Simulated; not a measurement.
Hg(CN)2 (HgC2N2). Charge 0, multiplicity 1. Geometry B3LYP-D4/def2-SVP, basis def2-TZVP.

```
run  HOMO (eV)  LUMO (eV)
  A     -11.25      -1.67
  B      -8.62      -3.08
  C     -10.11      -2.36
  D      -8.73      -3.13
  E     -12.98      -0.42
  F     -13.02       0.21
```

In the def2 sets Hg takes a core potential; there is no spin–orbit coupling. LC-ωPBE has ω = 0.4 bohr⁻¹.

**Question.** The runs used BHLYP, BLYP, HF, LC-ωPBE, PBE, PBE0. Estimate which is which.

**Answer.** A BHLYP (50 % exact exchange); B BLYP (0 % exact exchange); C PBE0 (25 % exact exchange); D PBE (0 % exact exchange); E LC-ωPBE (range-separated); F HF (100 % exact exchange). Exact exchange lowers occupied and raises empty levels; among semilocal functionals meta-GGAs tend to open the gap a little, and such runs are hard to tell apart. The gap grows from 5.54 eV (BLYP) to 13.23 eV (HF).

Run times: 6 timed runs behind this (inputs of 5 atoms) took 0.85 to 1.6 s of wall time each (median 1.4 s), on 4 threads of Intel Xeon Platinum 8259CL. For example: LC-wPBE/def2-TZVP single point, 1.4 s. The hosts were shared, and the program was a development build.
